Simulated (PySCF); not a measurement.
**Relativistic effects on the NMR shieldings of Mo(thiophene)(CO)3 ([O+]#[C-]->[Mo]1234(<-[C-]#[O+])(<-[C-]#[O+])<-[cH]5[cH]->1[cH]->2[s]->3[cH]->45, C7H4MoO3S)**

Bonds: Mo1-S2, Mo1-C3, Mo1-C4, Mo1-C5, Mo1-C6, Mo1-C11, Mo1-C13, Mo1-C15, S2-C3, S2-C6, C3-C4, C4-C5, C5-C6, C11-O12, C13-O14, C15-O16. C3 carries H7; C4 carries H8; C5 carries H9; C6 carries H10.

[PySCF 2.14.0: GIAO shieldings; PBE0/pcSseg-1 (x2c-TZVPall-2c with s functions decontracted on Mo), no solvent, finite nuclei, structure from PBE0-D3(BJ)/def2-SVP]

Equivalent atoms are averaged.

Isotropic shieldings, spin-free X2C:
| atoms | σ (ppm) |
| --- | --- |
| Mo1 | 1310 |
| O12/O14/O16 | -100.5 |
| C3/C6 | 94.9 |
| C4/C5 | 92.9 |
| C11/C13/C15 | -51.0 |
| H7/H10 | 26.19 |
| H8/H9 | 25.90 |

**Question.** What does spin–orbit coupling add to each value?

**Answer.** 
| atoms | place against the nearest atom past Zn | spin change | σ, full (ppm) |
| --- | --- | --- | --- |
| Mo1 | itself | +443 | 1752 |
| O12/O14/O16 | 2 bonds away | +1.0 | -99.5 |
| C3/C6 | bonded | +2.1 | 97.0 |
| C4/C5 | bonded | 0.0 | 92.8 |
| C11/C13/C15 | bonded | +5.7 | -45.3 |
| H7/H10 | 2 bonds away | -0.16 | 26.03 |
| H8/H9 | 2 bonds away | -0.09 | 25.81 |

Spin change: spin–orbit X2C less spin-free X2C; at a heavy nucleus it also holds the spin-dependent field terms, which shield all compounds of the element alike (a few ppm at F already). Among H and C the largest spin change is at C11/C13/C15 (bonded): shielded by 5.7 ppm, so its chemical shift falls against a spin-free estimate.

**Question.** How much does spin–orbit coupling lower the total energy, and what happens to the HOMO–LUMO gap?

**Answer.** With screened-nuclear spin–orbit coupling the energy falls by 7.2 eV, nearly all of it in the cores of the heavy atoms; the gap goes from 3.99 to 3.98 eV.

Timing: of two timed runs behind this (inputs of 16 atoms), the shorter took 2.2 min of wall time and the longer 7.2 min, on one thread of Intel Xeon 6975P-C. The hosts were shared with other jobs.
